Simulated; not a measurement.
Computed with an electronic-structure code on PBE0-D4/def2-TZVP structures; ΔE is electronic, products minus reactants. CCSD(T)/CBS is the MP2 limit (def2-TZVPP, def2-QZVPP) plus CCSD(T) − MP2 in def2-TZVPP, frozen cores. DFT in def2-TZVPP. B3LYP here is the variant with VWN-RPA as its local correlation; programs differ in this. Elements past krypton have def2 core potentials. For Br, In outer-core shells are correlated without core-valence functions, which leaves a few kJ/mol of doubt a bond. Scalar relativity is left out up to krypton.

`[SiH3][SiH2][InH2]` + `ClCBr` → `[SiH3]C(Cl)Br` + `[SiH3][InH2]`  (formal exchange of groups at the Si–Si bond)

Q: Is it downhill or uphill in electronic energy at CCSD(T)/CBS, and by how much? (Best estimate.)

A: The calculation gave: Uphill: ΔE = +4.3 kcal/mol.

Q: What do these levels give: PBE0-D4, B3LYP-D4, CCSD(T)/def2-TZVPP, SCS-MP2/def2-QZVPP, MP2/CBS(def2), CCSD/CBS(def2)? (Best estimate.)

A: Computed: PBE0-D4 7.2, B3LYP-D4 4.9, CCSD(T)/def2-TZVPP 4.6, SCS-MP2/def2-QZVPP 2.9, MP2/CBS(def2) 2.9, CCSD/CBS(def2) 4.4 kcal/mol.

Largest T1 diagnostic among the species: 0.014.

Wall times of runs on species here (5 to 10 atoms): PBE0-D4/def2-TZVPP single point (4 runs), 1.1 to 4.4 s each; CCSD(T)/def2-TZVPP single point (4 runs), 4.9 s to 2.5 min each. They ran on 2 to 4 threads of Arm Neoverse V2 (where recorded). Some hosts were shared, and the program was a development build.
